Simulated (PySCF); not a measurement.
Metal series MF3, each in one or more spin states. Isolated molecules, 0 K electronic values unless said otherwise. Multiplicities are imposed; where one is given, others were not computed.

The charge on the central atom (meta-Löwdin) from two functionals at the same geometries (TPSS-D3(BJ)/def2-SVP), both in PySCF: PBE-D3(BJ)/def2-TZVP and TPSS-D3(BJ)/def2-TZVP. 

```csv
species,PBE-D3(BJ)/def2-TZVP (e)
"M = Ti, multiplicity 2 ([Ti(F)3])",1.29
"M = Fe, multiplicity 4 ([Fe(F)3] (excited quartet))",1.39
"M = Fe, multiplicity 6 ([Fe(F)3] (lower sextet))",1.63
```

What does TPSS-D3(BJ)/def2-TZVP give for each?


- M = Ti, multiplicity 2 ([Ti(F)3]): 1.34
- M = Fe, multiplicity 4 ([Fe(F)3] (excited quartet)): 1.43
- M = Fe, multiplicity 6 ([Fe(F)3] (lower sextet)): 1.67
Over these rows, drawn at random from the members with no instability flagged (it was tested for open shells, ions and some series alone), PBE minus TPSS-D3(BJ): mean -0.05 e, from -0.05 e to -0.04 e.
